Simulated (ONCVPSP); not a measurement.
# How hard is this Cr (Z = 24) ONCV potential?

```json
{
 "Element": "Cr",
 "Generator": "ONCVPSP 4.0.1",
 "Type": "optimised norm-conserving Vanderbilt (ONCV)",
 "Functional": "PBE",
 "Relativity": "scalar-relativistic",
 "Frozen core": "[Ar]",
 "Valence charge": "6",
 "Reference configuration": "3d5 4s0.75 4p0.25",
 "Partial waves": "4s: rc 2.20 bohr, ncon 4, nbas 8, qcut 2.3 1/bohr, 1 projector; 4p: rc 4.00 bohr, ncon 4, nbas 9, qcut 1.8 1/bohr, 2 projectors, debl 2.3 Ha; 3d: rc 2.05 bohr, ncon 4, nbas 9, qcut 7.1 1/bohr, 3 projectors, debl 1.4 Ha",
 "Local potential": "polynomial inside 1.40 bohr (lpopt 3, dvloc0 6 Ha)",
 "Core correction": "none"
}
```

Question: For each optimised wave give the share of its norm inside rc, the residual kinetic energy above qcut (Ha) and the cutoffs (Ha) for errors of 10, 1, 0.1 and 0.01 mHa per electron.

Answer:

```tsv
wave	norm inside rc	residual KE	10 mHa	1 mHa	0.1 mHa	0.01 mHa
4s	0.173	2.4e-03	1.7	3.4	14.1	29.1
4p	0.348	1.3e-05	0.5	0.8	1.2	2.7
p projector 2	0.196	4.3e-01	21.0	24.5	35.5	59.1
3d	0.788	2.7e-05	17.6	21.0	23.5	51.9
d projector 2	0.143	1.5e-04	18.5	22.4	27.5	84.0
d projector 3	0.169	9.4e-04	21.3	25.3	38.2	74.1
```

The occupied waves need 21 Ha and 24 Ha for 1 and 0.1 mHa. Note: no bound ghost flagged; GHOST(+) flagged for p at 54.1 eV, p at 170.8 eV, p at 286.4 eV. 1 of 4 tests not solved or not reliable.

The ONCVPSP run behind this took 5.2 s of wall time on one thread (processor not recorded).
